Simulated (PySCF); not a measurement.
Intended: FGe, doublet, at a GFN2-xTB geometry, HF/cc-pVTZ (PySCF).

The PySCF input:
```python
from pyscf import gto, scf

mol = gto.M(
    atom='''
Ge   -0.00000000   -0.00000000   -0.40135630
F     0.00000000    0.00000000    1.42704462
''',
    basis='cc-pvtz',
    spin=1,
    verbose=3,
    charge=1,
)

mf = scf.UHF(mol)
mf.kernel()
```

It wrote (shortened):

```
Traceback (most recent call last):
  File "input.py", line 3, in <module>
  File "site-packages/pyscf/gto/mole.py", line 119, in M
  File "site-packages/pyscf/gto/mole.py", line 2604, in build
  File "site-packages/pyscf/gto/mole.py", line 2392, in nelec
RuntimeError: Electron number 40 and spin 1 are not consistent
Note mol.spin = 2S = Nalpha - Nbeta, not 2S+1
```

Task: Why isn't this the intended calculation, and what should change?

Result: The charge was typed as 1. The run stops with an error: `RuntimeError: Electron number 40 and spin 1 are not consistent`. Mend: charge=0.
```diff
     spin=1,
-    charge=1,
 )
```
The mended run converges to -2174.88569 Eh.
